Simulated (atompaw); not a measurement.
Cutoff test, neon (Ne), PAW (atompaw)

neon (Ne), PAW, made with atompaw 4.2.0.5 (PBE, non-relativistic). Core [He], reference 2s2 2p6. Waves: 2s (bound): rc 0.80 bohr; 2s channel at 1.55 Ry: rc 0.80 bohr; 2p (bound): rc 1.30 bohr; 2p channel at 2.65 Ry: rc 1.35 bohr; 3d channel at -0.1 Ry: rc 1.35 bohr; 3d channel at 0.5 Ry: rc 1.35 bohr. Local part: bessel scheme, radius 0.90 bohr. Core correction: smooth core density matched at 1.30 bohr. Augmentation charge: besselshape compensation charge, radius 1.10 bohr; PAW radius 1.35 bohr; waves and projectors: custom polynom vanderbiltortho.

The pseudo-atom Hamiltonian at the reference potential is diagonalised in spherical Bessel functions j_l(qr) that vanish at 20 bohr, with q² up to the cutoff. All-electron valence levels (Ry): 2s -2.6664, 2p -0.9810.

Q: How do the lowest levels (Ry) of each channel move with the cutoff, and are there ghosts?

A:

```
cutoff (Ry)     s #1     s #2     p #1    p #2    d #1    d #2    f #1    f #2  Σ f·Δε (mRy)
          8  -2.2584  -0.0008   0.0228  0.0745  0.0812  0.1960  0.1214  0.2670        6839.1
         12  -2.5099  -0.0050  -0.1004  0.0511  0.0812  0.1960  0.1214  0.2670        5596.4
         18  -2.6313  -0.0072  -0.5850  0.0451  0.0812  0.1960  0.1214  0.2670        2445.8
         21  -2.6476  -0.0075  -0.7464  0.0445  0.0812  0.1960  0.1214  0.2670        1445.0
         30  -2.6585  -0.0077  -0.9526  0.0440  0.0812  0.1960  0.1214  0.2670         186.3
         40  -2.6590  -0.0077  -0.9783  0.0439  0.0812  0.1960  0.1214  0.2670          31.0
         50  -2.6611  -0.0077  -0.9800  0.0439  0.0812  0.1960  0.1214  0.2670          16.5
         60  -2.6633  -0.0078  -0.9802  0.0439  0.0812  0.1960  0.1214  0.2670          11.2
         70  -2.6649  -0.0078  -0.9806  0.0439  0.0812  0.1960  0.1214  0.2670           5.4
         90  -2.6661  -0.0078  -0.9809  0.0439  0.0812  0.1960  0.1214  0.2670           0.8
        110  -2.6663  -0.0078  -0.9810  0.0439  0.0812  0.1960  0.1214  0.2670           0.5
        400  -2.6664  -0.0078  -0.9810  0.0439  0.0812  0.1960  0.1214  0.2670           0.0
```

Result: no extra level below or beside the all-electron valence levels (s, p, d, f tested); 10 mRy is reached at 70 Ry and 1 mRy at 90 Ry.

The atompaw run behind this needed 0.35 s of wall time on one thread (processor not recorded).
